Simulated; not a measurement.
`C[Si]1(Cl)CC1` → 3 C• + Cl• + 7 H• + Si•  (atomization)

Computed with an electronic-structure code on PBE0-D4/def2-TZVP structures; ΔE is electronic, products minus reactants. CBS: MP2 limit from def2 TZ/QZ plus the TZ coupled-cluster correction, frozen cores. This one scheme is used for every species, atoms too. DFT in def2-TZVPP. B3LYP here is the variant with VWN-RPA as its local correlation; programs differ in this. Open shells (•) are unrestricted, without spin–orbit coupling. Spin–orbit coupling would lower the free atoms: a little for C, Cl, Si.

| level | ΔE (kJ/mol) | difference from CCSD(T)/CBS |
| --- | --- | --- |
| PBE-D4 | 4628.1 | 81.4 |
| B3LYP-D4 | 4536.7 | -10.0 |
| ωB97X-V | 4566.5 | 19.8 |
| ωB97M-V | 4570.5 | 23.8 |
| B2PLYP | 4493.9 | -52.8 |
| r2SCAN | 4568.4 | 21.7 |
| PBE0 | 4559.0 | 12.3 |
| B3LYP | 4492.9 | -53.8 |
| MP2/def2-TZVPP | 4502.7 | -44.0 |
| SCS-MP2/def2-TZVPP | 4474.7 | -72.0 |
| CCSD/def2-TZVPP | 4375.4 | -171.3 |
| HF/def2-QZVPP | 3424.1 | -1122.6 |
| MP2/def2-QZVPP | 4567.3 | 20.6 |
| SCS-MP2/def2-QZVPP | 4547.0 | 0.3 |
| MP2/CBS(def2) | 4612.3 | 65.6 |
| CCSD/CBS(def2) | 4485.1 | -61.6 |
| CCSD(T)/CBS | 4546.7 | 0 |

Largest T1 diagnostic among the species: 0.012.

The D4 term adds +43.8 kJ/mol with B3LYP and +23.1 kJ/mol with PBE0; it sums over pairs of atoms, weighted by their polarisabilities, and B3LYP, whose exchange is more repulsive, gets the larger term. From PBE to PBE0 (25 % exact exchange), in def2-TZVPP and without D4, ΔE moves by −41.9 kJ/mol: exact exchange takes away binding that semilocal exchange gives to molecules. In def2-TZVPP, CCSD(T) changes the Hartree–Fock value by +1018.1 kJ/mol (the triples alone add +61.7 kJ/mol) and MP2 changes it by +1083.7 kJ/mol; breaking electron pairs costs correlation energy, which Hartree–Fock lacks.

For atomizations the MP2-based limit and the directly extrapolated one differ by several kJ/mol either way, and by 10 to 25 for some Ge, Se and Sn compounds, so smaller differences from it don't rank the levels.

Wall-clock times of runs on species here (12 atoms): PBE-D4/def2-TZVPP single point, 2.4 s; PBE0-D4/def2-TZVPP single point, 3 s; wB97X-V/def2-TZVPP single point, 7.5 s; wB97M-V/def2-TZVPP single point, 11 s; MP2/def2-QZVPP single point, 21 s; CCSD(T)/def2-TZVPP single point, 2.6 min. They ran on 4 threads of Arm Neoverse V2. The hosts were shared with other jobs. The program was a development build.
